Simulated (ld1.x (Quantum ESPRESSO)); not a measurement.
**Logarithmic derivatives: chlorine (Cl), PAW**

chlorine, PAW, made with ld1.x (Quantum ESPRESSO) 7.5 (PBE, scalar-relativistic). Core [Ne], reference 3s1.75 3p5.25. Waves: 3s (bound): rcut 1.15, rcutus 1.20 bohr; 3s channel at -1.15 Ry: rcut 1.15, rcutus 1.20 bohr; 3p (bound): rcut 0.95, rcutus 1.05 bohr; 3p channel at 0.05 Ry: rcut 0.95, rcutus 1.05 bohr; 3d channel at 0.15 Ry: rcut 0.75, rcutus 0.90 bohr; 3d channel at 1.55 Ry: rcut 0.75, rcutus 0.90 bohr. Local part: all-electron potential smoothed inside 1.12 bohr (lloc = -2). Core correction: Bessel-smoothed model core inside 0.65 bohr. Augmentation charge: BESSEL, radius 0.70 bohr.

The phase is arctan(r·u′/u) with u = r·R(r), unwrapped; energies in Ry, scanned from -4 to 5 Ry. A pole is an energy at which the radial function vanishes at the test radius. The pseudo phase is shifted by a multiple of π to meet the all-electron one at the reference energy, and phase errors are pseudo minus all-electron; the curves can meet again beyond the range given. Levels narrower than the energy grid can be missing from the lists of poles.

Q: For each channel, where are the poles, and over which energies does the pseudopotential scatter like the atom?

A:

```
channel  radius (bohr)  reference energy (Ry)  poles, all-electron  poles, pseudo  unbroken range about the reference energy with phases within 0.05 rad  phase error 1 Ry above the reference energy (rad)
      s           1.30                  -1.53                 none           none                                                        the whole range                                             -0.000
      p           1.30                  -0.64                 none           0.90                                                              below 0.9                                             -0.001
      d           1.30                   0.15                 none           none                                                        the whole range                                             +0.000
```

Phases in the d channel:

| E (Ry) | all-electron | pseudo |
| --- | --- | --- |
| -4.00 | 1.196 | 1.195 |
| -3.76 | 1.185 | 1.185 |
| -3.52 | 1.174 | 1.174 |
| -3.28 | 1.162 | 1.162 |
| -3.04 | 1.149 | 1.149 |
| -2.80 | 1.134 | 1.134 |
| -2.56 | 1.119 | 1.119 |
| -2.32 | 1.101 | 1.101 |
| -2.08 | 1.082 | 1.082 |
| -1.84 | 1.061 | 1.061 |
| -1.60 | 1.038 | 1.037 |
| -1.36 | 1.011 | 1.011 |
| -1.12 | 0.981 | 0.981 |
| -0.88 | 0.946 | 0.946 |
| -0.64 | 0.907 | 0.907 |
| -0.40 | 0.861 | 0.861 |
| -0.16 | 0.808 | 0.808 |
| 0.08 | 0.745 | 0.745 |
| 0.32 | 0.670 | 0.670 |
| 0.56 | 0.582 | 0.582 |
| 0.80 | 0.476 | 0.476 |
| 1.04 | 0.351 | 0.351 |
| 1.28 | 0.206 | 0.206 |
| 1.52 | 0.042 | 0.042 |
| 1.76 | -0.134 | -0.134 |
| 2.00 | -0.313 | -0.313 |
| 2.24 | -0.483 | -0.483 |
| 2.48 | -0.638 | -0.638 |
| 2.72 | -0.773 | -0.773 |
| 2.96 | -0.888 | -0.888 |
| 3.20 | -0.984 | -0.985 |
| 3.44 | -1.066 | -1.066 |
| 3.68 | -1.134 | -1.135 |
| 3.92 | -1.193 | -1.193 |
| 4.16 | -1.243 | -1.243 |
| 4.40 | -1.286 | -1.286 |
| 4.64 | -1.324 | -1.324 |
| 4.88 | -1.357 | -1.357 |

Cost: the calculation behind this needed 1.8 s of wall time on one thread (processor not recorded).
